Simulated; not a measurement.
Reactions of C2H5CdF, SMILES `C[CH2][Cd][F]`.

Program: an electronic-structure code. Geometries: PBE0-D4/def2-TZVP. ΔE: electronic, gas phase. CCSD(T)/CBS adds triple-zeta CCSD(T) − MP2 to the extrapolated MP2 energy (def2 sets, frozen cores). This one scheme is used for every species, atoms too. DFT in def2-TZVPP. Open shells (•) are unrestricted, without spin–orbit coupling. Spin–orbit coupling would lower the free atoms: a little for C, F. Elements past krypton have def2 core potentials. Bonds to Cd, Se are less sure, by a few kJ/mol each and by 10 to 20 or more in all where they break to atoms, as the def2 sets lack core-valence functions. Scalar relativity is left out up to krypton. Each species was taken in one conformer, which may not be the lowest.

| reaction | ωB97M-V (kJ/mol) | ωB97X-V (kJ/mol) | HF/CBS(def2) (kJ/mol) |
| --- | --- | --- | --- |
| `C[CH2][Cd][F]` + CH₄ → `C[CH2][Cd][CH3]` + H–F | 90 | 97 | 114 |
| `C[CH2][Cd][F]` → 2 C• + Cd (atom) + F• + 5 H• | 3033 | 3037 | 2232 |
| `C[CH2][Cd][F]` + CH₃OH → `C[O][Cd][F]` + ethane | -7 | -13 | -29 |
| `C[CH2][Cd][F]` + ethane → `C[CH2][Cd][CH2]C` + H–F | 103 | 109 | 133 |
| `C[CH2][Cd][F]` → `[CH3][Cd][F]` + `[CH2]` (triplet) | 419 | 428 | 269 |
| `C[CH2][Cd][F]` + HCl → `C[CH2][Cd][Cl]` + H–F | -78 | -74 | -89 |
| `C[CH2][Cd][F]` + `OC[SeH]` → `C[Se]CO` + `[CH3][Cd][F]` | -25 | -24 | -22 |
| `C[CH2][Cd][F]` + `O[SiH2]S[SiH2]F` → `CO[SiH2]S[SiH2]F` + `[CH3][Cd][F]` | 38 | 35 | 31 |
| `C[CH2][Cd][F]` + NH₃ → `C[CH2][Cd][NH2]` + H–F | 71 | 75 | 89 |
| `C[CH2][Cd][F]` + H₂O → `C[CH2][Cd][OH]` + H–F | 45 | 47 | 57 |

(1) Give the CCSD(T)/CBS values in the same order. (Best estimate.)

Largest T1 diagnostic: 0.018, for `C[O][Cd][F]`.

## Answers

(1) Computed: 85, 3023, -6, 95, 419, -83, -24, 43, 64, 40 kJ/mol.

Wall times of runs on species here (2 to 15 atoms): PBE0-D4/def2-TZVPP single point (20 runs), 0.15 to 7 s each on 2 to 4 threads, plus one NVIDIA H100 GPU for 2 of the runs; PBE0-D4/def2-TZVP vibrational analysis (18 runs), 0.8 s to 2.6 min each on 2 to 4 threads, plus one NVIDIA H100 GPU for one of the runs. They ran on various AMD EPYC, Arm Neoverse and Intel Xeon processors (where recorded). Some hosts and some GPUs were shared, so the times are rough. The program was a development build.
